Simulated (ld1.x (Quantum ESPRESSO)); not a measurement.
**rhenium (Re): excitation energies, all-electron against TM**

- Element: Re (Z = 75)
- Generator: ld1.x (Quantum ESPRESSO) 7.5
- Type: norm-conserving Troullier–Martins (Kleinman–Bylander form)
- Functional: PBE
- Relativity: fully relativistic
- Frozen core: [Xe] 4f14
- Valence charge: 7
- Reference configuration: 5d5 6s0.5 6p0 (charge +1.5)
- Partial waves: 6p (bound, empty): rc 2.25 bohr; 5d (bound): rc 1.35 bohr; 6s (bound): rc 2.25 bohr
- Local potential: the s channel
- Core correction: a·sin(br)/r model core inside 1.08 bohr

Open shells are filled in proportion to 2j + 1 (rel_dist='average').

Energies are relative to the spin-unpolarised reference configuration 5d5 6s0.5 6p0; without spin polarisation the order of configurations can differ from experiment.

```tsv
valence configuration	charge	ΔE all-electron (eV)	error AE − PS (meV)
5d5 6s2 6p0	0	-16.494	-20
5d5 6s1 6p0	+1	-7.240	-2.9
5d5 6s0 6p0	+2	9.085	-4.2
5d6 6s0 6p0	+1	-7.094	-73
5d4 6s0 6p0	+3	36.204	-152
5d5 6s1 6p1	0	-11.752	-4.2
5d5.5 6s1.5 6p0	0	-16.115	-16
```

Levels in the configuration 5d4 6s0 6p0:

| level | all-electron (eV) | pseudo (eV) |
| --- | --- | --- |
| 5d j=3/2 | -33.702 | -34.032 |
| 5d j=5/2 | -32.593 | -32.907 |

Note: ghost state, extra bound levels that the all-electron valence spectrum of the same l lacks: p3/2 at -183.2 eV. A true bound ghost makes a file unfit for plane-wave use.

Time and hardware: the run behind this took 2.1 s of wall time on one thread (processor not recorded).
